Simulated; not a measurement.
Job for the program: U-CCSD(T)/cc-pVDZ on FGaH4O (SMILES O.[F][GaH2]), a point of a bond scan (R = 3.582 Å). The run froze 16 orbitals, filled d shells among them.

Input:
```yaml
crystal:
  periodic: [false, false, false]
  atoms:
    - {symbol: Ga, position_ang: [0.35456496, -0.41925866, -0.04569609]}
    - {symbol: H, position_ang: [0.98295058, -2.19805573, 2.99943155]}
    - {symbol: H, position_ang: [1.26663665, -0.18702205, -1.29555498]}
    - {symbol: F, position_ang: [-1.41404782, -0.28321277, -0.43270988]}
    - {symbol: O, position_ang: [0.03842161, 1.62799176, 0.61154418]}
    - {symbol: H, position_ang: [-0.90847460, 1.59971507, 0.38587673]}
    - {symbol: H, position_ang: [0.44160570, 2.30195500, 0.05002015]}
basis:
  gaussian:
    orbitals: cc-pVDZ
correlation: {method: ccsd_t, electrons: outside_noble_gas}
scf: {omitted_lower_state_checks: [cluster_reference]}
magnetization: {spin_polarized: true, initial_magnetization: 0}
```

Output:

```
WARN dft: RAYON_NUM_THREADS=1 ignored (pool sized by the plan → 1); use --threads N
Functional definition: HF
these checks for a lower state are left out or cut short: cluster_reference
integrals: 0.09 GiB planned
757 factors; integrals over basis functions are off by at most 1.3e-3 eV
mean field: 0.34 GiB planned
mean field evaluation 1: about -57132.0172 eV, gradient 2.7e1 eV
mean field evaluation 2: about -57132.0480 eV, gradient 2.7e1 eV
mean field evaluation 4: about -57136.0929 eV, gradient 1.9e0 eV
mean field evaluation 8: about -57136.1360 eV, gradient 2.2e-1 eV
mean field evaluation 16: about -57136.5803 eV, gradient 2.8e0 eV
mean field evaluation 32: about -57138.4335 eV, gradient 3.6e-1 eV
mean field -57138.43664625 eV, -2099.7988169262 hartree, gradient 5.7e-6 eV, S^2 0.969004; 5 other end points of the search recorded, 0 dependent functions left out
16 core orbitals not correlated, not the lowest: weight in the atoms' cores, before any rotation towards them, 0.974 or more for the frozen orbitals, at most 0.031 for the correlated occupied ones
reference -57138.43664625 eV, -2099.7988169262 hartree; 10, 10 occupied and 49, 49 virtual orbitals, 757 factors
second order -12.18879552 eV of doubles, -0.00000000 eV of singles
coupled cluster: 0.26 GiB planned
cycle   1  -12.32288986 eV  change   -1.3e-1 eV  update   8.5e-2
cycle   2  -12.60504191 eV  change   -2.8e-1 eV  update   2.8e-2
cycle   3  -12.70499103 eV  change   -1.0e-1 eV  update   1.8e-2
cycle   4  -12.70608355 eV  change   -1.1e-3 eV  update   7.1e-3
cycle   5  -12.70317706 eV  change    2.9e-3 eV  update   5.2e-3
cycle   6  -12.70556233 eV  change   -2.4e-3 eV  update   4.3e-3
cycle   7  -12.70803631 eV  change   -2.5e-3 eV  update   3.9e-3
cycle   8  -12.71139363 eV  change   -3.4e-3 eV  update   3.5e-3
cycle   9  -12.71869399 eV  change   -7.3e-3 eV  update   2.8e-3
cycle  10  -12.72171543 eV  change   -3.0e-3 eV  update   1.6e-3
cycle  11  -12.72321777 eV  change   -1.5e-3 eV  update   8.3e-4
cycle  12  -12.72395361 eV  change   -7.4e-4 eV  update   3.7e-4
cycle  13  -12.72413272 eV  change   -1.8e-4 eV  update   1.8e-4
cycle  14  -12.72417010 eV  change   -3.7e-5 eV  update   9.7e-5
cycle  15  -12.72419873 eV  change   -2.9e-5 eV  update   4.7e-5
cycle  16  -12.72418859 eV  change    1.0e-5 eV  update   2.4e-5
coupled cluster: 0.27 GiB planned
perturbative correction -0.23220947 eV, -0.0085335408 hartree
Total energy: -57151.39304431 eV, -2100.2749557729 hartree
Checks for a lower state left out: cluster_reference
```

The run converged. Its determinant has ⟨S²⟩ = 0.97, a mixture of spin states.

Cost: around 10 core-seconds (rough).
